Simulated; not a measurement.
A set of 12 reactions (β-hydride elimination), with CCSD(T)/CBS values in kJ/mol:

```tsv
reaction	ΔE
`C[O][SnH2][Br]` → `[Br][SnH3]` + `C=O`	135.1
`C[CH](C)[GaH2]` → `[GaH3]` + `C=CC`	115.0
`CC(C)[O][GaH][Cl]` → `[Cl][GaH2]` + `CC(C)=O`	138.8
`C[O][Ge][OH]` → `[OH][GeH]` + `C=O`	222.2
`C[O][GeH2][Cl]` → `[Cl][GeH3]` + `C=O`	134.5
`C[NH][GeH]([Cl])[O]C` → `C[O][GeH2][Cl]` + `C=N`	155.7
`CO[SiH](F)[O][GeH3]` → `F[SiH2][O][GeH3]` + `C=O`	231.6
`CCO[SiH2]P` → `[SiH3]P` + `CC=O`	174.2
`COB[SiH2][SiH3]` → `B[SiH2][SiH3]` + `C=O`	256.2
`C[O][Al]([SH])[Br]` → `[SH][AlH][Br]` + `C=O`	239.5
`CNBOCF` → `BOCF` + `C=N`	248.0
`C[O][GeH]([F])[AlH2]` → `[F][GeH2][AlH2]` + `C=O`	154.7
```

Program: an electronic-structure code. Geometries: PBE0-D4/def2-TZVP. ΔE: electronic, gas phase. CCSD(T)/CBS is the MP2 limit (def2-TZVPP, def2-QZVPP) plus CCSD(T) − MP2 in def2-TZVPP, frozen cores. This one scheme is used for every species. Functionals use def2-TZVPP. B3LYP here is the variant with VWN-RPA as its local correlation; programs differ in this. Elements past krypton have def2 core potentials. For Br, Ga, Ge, Sn outer-core shells are correlated without core-valence functions, which leaves a few kJ/mol of doubt a bond. Scalar relativity is left out up to krypton. Each species was taken in one conformer, which may not be the lowest.

Give the mean, mean absolute and largest difference (level minus CCSD(T)/CBS, kJ/mol) for: PBE-D4, r2SCAN-D4, PBE0-D4, B3LYP-D4, r2SCAN, B3LYP, MP2/def2-TZVPP, SCS-MP2/def2-TZVPP, CCSD/def2-TZVPP, HF/def2-QZVPP, MP2/def2-QZVPP, SCS-MP2/def2-QZVPP, HF/CBS(def2), MP2/CBS(def2). (Best estimate.)

The calculation gave: 
| level | mean | mean absolute | largest |
| --- | --- | --- | --- |
| PBE-D4 | -5.3 | 7.1 | -16.3 |
| r2SCAN-D4 | 3.3 | 5.6 | 14.6 |
| PBE0-D4 | 5.5 | 6.8 | 19.6 |
| B3LYP-D4 | -8.9 | 8.9 | -15.7 |
| r2SCAN | 0.7 | 5.0 | 12.1 |
| B3LYP | -23.3 | 23.3 | -38.7 |
| MP2/def2-TZVPP | 5.4 | 5.7 | 10.9 |
| SCS-MP2/def2-TZVPP | -7.4 | 7.4 | -13.4 |
| CCSD/def2-TZVPP | -7.0 | 7.0 | -15.6 |
| HF/def2-QZVPP | -30.7 | 30.7 | -47.6 |
| MP2/def2-QZVPP | 8.8 | 8.8 | 13.0 |
| SCS-MP2/def2-QZVPP | -4.3 | 4.3 | -7.0 |
| HF/CBS(def2) | -30.7 | 30.7 | -47.9 |
| MP2/CBS(def2) | 11.4 | 11.4 | 15.2 |

The largest T1 diagnostic in the set is 0.016, for `[OH][GeH]` (customary mark 0.02).

CCSD(T)/CBS is a level of theory with its own doubt, and the functionals carry their triple-zeta basis error, so these figures describe this set and don't rank the functionals.

Wall-clock times of runs on species here (4 to 14 atoms): PBE-D4/def2-TZVPP single point (28 runs), 0.4 to 9.1 s each on 2 to 4 threads, plus one NVIDIA H100 GPU for 3 of the runs; r2SCAN-D4/def2-TZVPP single point (28 runs), 0.75 to 12 s each on 2 to 4 threads, plus one NVIDIA H100 GPU for 3 of the runs; MP2/def2-QZVPP single point (20 runs), 4.5 to 33 s each on 2 to 4 threads, plus one NVIDIA H100 GPU for 3 of the runs; PBE0-D4/def2-TZVP vibrational analysis (22 runs), 4 s to 2.5 min each on 2 to 4 threads, plus one NVIDIA H100 GPU for one of the runs. They ran on various AMD EPYC, Arm Neoverse and Intel Xeon processors (where recorded). Some hosts and some GPUs were shared, and the program was a development build.
